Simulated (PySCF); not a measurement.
C6H4BrNO2.
SMILES with atom numbers: `[O:1]=[N+:2]([O-:3])[c:4]1[cH:5][cH:6][cH:7][cH:8][c:9]1[Br:10]` (hydrogens: H11 on C5; H12 on C6; H13 on C7; H14 on C8)

A GFN2-xTB structure with every atom displaced at random (by about 0.01 Å) was refined with PySCF 2.14.0, PBE0-D3(BJ)/def2-SVP geometry optimisation, gas phase. Values at the start:

```tsv
coordinate	start
O1=N2	1.213 Å
N2–C4	1.408 Å
C4–C5	1.422 Å
C4–C9	1.415 Å
C5–C6	1.382 Å
C5–H11	1.072 Å
C6–C7	1.377 Å
C6–H12	1.075 Å
C7–C8	1.391 Å
C7–H13	1.118 Å
C8–C9	1.373 Å
C8–H14	1.091 Å
C9–Br10	1.885 Å
O1–N2–O3	124.3°
O1–N2–C4	119.2°
N2–C4–C5	117.5°
N2–C4–C9	124.6°
C4–C5–C6	120.9°
C4–C9–C8	120.2°
C4–C9–Br10	121.6°
C5–C4–C9	117.9°
O1–N2–C4–C5	-155°
```

Question: How do these coordinates change at the PBE0-D3(BJ)/def2-SVP level?

Answer: 
| coordinate | PBE0-D3(BJ)/def2-SVP (Å or °) | change |
| --- | --- | --- |
| N2–C4 | 1.469 | +0.061 |
| C4–C5 | 1.394 | -0.028 |
| C7–H13 | 1.092 | -0.026 |
| C8–C9 | 1.397 | +0.024 |
| C5–H11 | 1.091 | +0.019 |
| C6–H12 | 1.092 | +0.017 |
| C6–C7 | 1.394 | +0.017 |
| C4–C9 | 1.400 | -0.015 |
| C9–Br10 | 1.876 | -0.009 |
| C5–C6 | 1.388 | +0.006 |
| O1=N2 | 1.207 | -0.006 |
| C7–C8 | 1.391 | 0.000 |
| C8–H14 | 1.091 | 0.000 |
| C5–C4–C9 | 120.9 | +3.0 |
| C4–C9–Br10 | 123.9 | +2.3 |
| C4–C9–C8 | 118.4 | -1.8 |
| N2–C4–C9 | 122.9 | -1.7 |
| O1–N2–C4 | 117.7 | -1.5 |
| O1–N2–O3 | 125.7 | +1.4 |
| N2–C4–C5 | 116.2 | -1.3 |
| C4–C5–C6 | 120.2 | -0.7 |
| O1–N2–C4–C5 | -143 | +12 |

The energy falls by 14.4 kJ/mol over 15 energy and gradient evaluations, the largest force component goes from 0.0573 to 2.5e-04 Eh/bohr, and the atoms move by 0.084 Å rms after alignment. The bond that changes most is N2–C4 (nitro nitrogen to aromatic carbon bearing nitrogen), which lengthens by 0.061 Å. Bonds longer at the end by more than 0.005 Å: 6 of 14; shorter: 5. Among the dihedrals that turn most is O1–N2–C4–C9, from 23° to 36°. Rotational constants go from 1303, 915.8, 545.3 to 1264, 912.0, 544.9 MHz.

The run used 178 basis functions and 123 SCF cycles in all.

No PBE0-D3(BJ)/def2-SVP frequencies stand behind this structure, so it isn't proved a minimum.

The PBE0-D3(BJ)/def2-SVP geometry optimisation behind this (14 atoms in its input) took 5.1 min on one thread of Arm Neoverse V2, with a peak memory of 0.82 GiB. The host was shared with other jobs.
